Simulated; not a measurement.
Problem. Coulomb parameter of the 5f shell of the uranium ion U3+ in the model configuration [Rn] 5f2 7p1, as a second difference U = [E(n + 0.5) + E(n - 0.5) - 2 E(n)] / (0.5)^2 with all orbitals relaxed. "Bare": the charge of the atom changes with n. "Screened": the 7p shell takes up the change at fixed total charge, which measures U(5f,5f) + U(7p,7p) - 2 U(5f,7p). Method: Dirac Kohn-Sham, PBE, spin-unpolarised, spherical densities, point nucleus; open shells are shared between the two j in proportion to 2j + 1; computed with a radial shooting solver on a logarithmic mesh with Libxc functionals. Estimate both.

Solution. U(bare) = 13.908 eV, U(screened by 7p) = 4.769 eV.

Time and hardware: 5 timed runs behind this took 0.17 to 0.18 s of wall time each (median 0.18 s), on one thread (processor not recorded).
